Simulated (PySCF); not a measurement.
## Heavy-atom effects in `[H][Sn]([CH3])([CH3])[I]`, C₂H₇ISn

Bonds: Sn1-C3 2.144 Å, Sn1-C7 2.144 Å, Sn1-I11 2.717 Å. Sn1 carries H2; C3 carries H4, H5, H6; C7 carries H8, H9, H10.

Level of theory for the GIAO shieldings: PBE0/pcSseg-1 (x2c-TZVPall-2c with s functions decontracted on I, x2c-TZVPall-2c with s functions decontracted on Sn), no solvent, Gaussian nuclear model, PBE0-D3(BJ)/def2-SVP geometry (PySCF 2.14 with density-fitted X2C routines).

Equivalent atoms are averaged.

Isotropic shieldings, scalar-relativistic X2C:
```
             atoms  σ (ppm)
               I11     5017
               Sn1     2485
             C3/C7    184.1
                H2    25.59
H4/H5/H6/H8/H9/H10    30.65
```

**Question.** What does spin–orbit coupling add to each value?

**Answer.** 
| atoms | place against the nearest atom past Zn | spin change | σ, full (ppm) |
| --- | --- | --- | --- |
| I11 | itself | +1195 | 6212 |
| Sn1 | itself | +1018 | 3503 |
| C3/C7 | bonded | +3.7 | 187.8 |
| H2 | bonded | -0.29 | 25.30 |
| H4/H5/H6/H8/H9/H10 | 2 bonds away | -0.34 | 30.31 |

Spin change: spin–orbit X2C less spin-free X2C; at a heavy nucleus it also holds the spin-dependent field terms, which shield all compounds of the element alike (a few ppm at F already). Among H and C the largest spin change is at C3/C7 (bonded): shielded by 3.7 ppm, so its chemical shift falls against a spin-free estimate.

**Question.** How much does spin–orbit coupling lower the total energy, and what happens to the HOMO–LUMO gap?

**Answer.** With screened-nuclear spin–orbit coupling the energy falls by 55.8 eV, nearly all of it in the cores of the heavy atoms; the gap goes from 6.51 to 6.23 eV.

Time and hardware: of two timed runs behind this (inputs of 11 atoms), the shorter took 64 s of wall time and the longer 3.3 min, on one thread of Intel Xeon Platinum 8488C. The hosts were shared, so the times are rough.
